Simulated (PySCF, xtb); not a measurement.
Ga(F)(OH)2(OH2) (FGaH₄O₃), SMILES O.[OH][Ga]([OH])[F] (of its parts, which are bonded in the computed structure), neutral, multiplicity 1. Other conformers were not sampled.

Harmonic wavenumbers (cm⁻¹) from GFN2-xTB (xtb) at its own minimum, in rising order: 93, 114, 133, 150, 159, 190, 240, 276, 295, 423, 440, 489, 530, 575, 668, 672, 1423, 3478, 3500, 3647, 3665.

**Question.** What does PBE-D3(BJ)/def2-SVP in PySCF give at its own minimum? (An estimate is asked for; the answer gives what the named calculation found.)

**Answer.** 74, 128, 158, 174, 222, 240, 254, 319, 407, 602, 611, 672, 703, 775, 808, 844, 1568, 3437, 3676, 3736, 3754. Paired by order, the mean absolute difference is 101 cm⁻¹ and the zero-point energies are 30.3 and 33.1 kcal/mol.
